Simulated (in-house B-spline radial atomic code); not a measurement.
Whole-atom quantities along the 92-electron series, configuration 1s2 2s2 2p6 3s2 3p6 3d10 4s2 4p6 4d10 4f14 5s2 5p6 5d10 5f5/2(6) 6s2 6p6. Breit and QED terms are first order and not part of the total energy; the density at the nucleus is averaged over the nuclear charge. Computed with an all-electron radial atomic-structure program (B-spline basis): Dirac-Hartree-Fock, jj configuration that fills j = l - 1/2 first, finite nuclei.

| ion | Z | E/Z² (Eh) | Σ<r²> (bohr²) | n(0)/Z³ (bohr⁻³) | Lamb diamagnetic shielding (ppm) | repulsion over attraction | Breit energy (eV) | self-energy (eV) | vacuum polarisation (eV) |
| --- | --- | --- | --- | --- | --- | --- | --- | --- | --- |
| Pu2+ | 94 | -3.3562 | 56.316 | 7.6195 | 14512.6 | 0.13685 | 1076.75 | 1012.63 | -246.58 |
| Am3+ | 95 | ? | ? | ? | ? | ? | ? | ? | ? |
| Cm4+ | 96 | -3.3987 | 46.026 | 8.5144 | 15073.5 | 0.13455 | 1163.57 | 1112.15 | -280.1 |
| Bk5+ | 97 | -3.42 | 42.391 | 8.9731 | 15360.4 | 0.13333 | 1209.09 | 1165.33 | -298.45 |
| Cf6+ | 98 | -3.4415 | 39.322 | 9.4328 | 15652 | 0.13208 | 1256.05 | 1220.88 | -317.94 |
| Es7+ | 99 | -3.4631 | 36.675 | 9.9455 | 15949.1 | 0.1308 | 1304.56 | 1278.96 | -338.84 |
| Fm8+ | 100 | -3.4849 | 34.356 | 10.459 | 16251.5 | 0.1295 | 1354.61 | 1339.7 | -361.03 |
| Md9+ | 101 | -3.5068 | 32.301 | 11.041 | 16560.3 | 0.12818 | 1406.32 | 1403.31 | -384.88 |
| No10+ | 102 | -3.5288 | 30.463 | 11.663 | 16875.5 | 0.12683 | 1459.71 | 1469.96 | -410.4 |
| Lr11+ | 103 | ? | ? | ? | ? | ? | ? | ? | ? |
| Rf12+ | 104 | ? | ? | ? | ? | ? | ? | ? | ? |
| Db13+ | 105 | -3.596 | 25.93 | 13.73 | 17862.3 | 0.12272 | 1630.55 | 1690.47 | -497.9 |

Task: Fill in the row of Am3+.

Result: E/Z² (Eh): -3.3774; Σ<r²> (bohr²): 50.48; n(0)/Z³ (bohr⁻³): 8.0094; Lamb diamagnetic shielding (ppm): 14790.5; repulsion over attraction: 0.13573; Breit energy (eV): 1119.43; self-energy (eV): 1061.26; vacuum polarisation (eV): -262.65.

Task: Fill in the row of Lr11+.

Result: E/Z² (Eh): -3.551; Σ<r²> (bohr²): 28.805; n(0)/Z³ (bohr⁻³): 12.266; Lamb diamagnetic shielding (ppm): 17196.6; repulsion over attraction: 0.12548; Breit energy (eV): 1514.78; self-energy (eV): 1539.83; vacuum polarisation (eV): -437.41.

Task: Fill in the row of Rf12+.

Result: E/Z² (Eh): -3.5734; Σ<r²> (bohr²): 27.302; n(0)/Z³ (bohr⁻³): 12.973; Lamb diamagnetic shielding (ppm): 17525.7; repulsion over attraction: 0.12411; Breit energy (eV): 1571.72; self-energy (eV): 1613.24; vacuum polarisation (eV): -466.62.

Task: With what power of Z does the column «vacuum polarisation (eV)» change over this range?

Result: A fit of the logarithm of its size against log Z from Z = 94 to 105 has slope 6.34.

Cost: 12 timed runs behind this needed 1.1 to 4 s of wall time each (median 1.6 s), on one thread (processor not recorded).
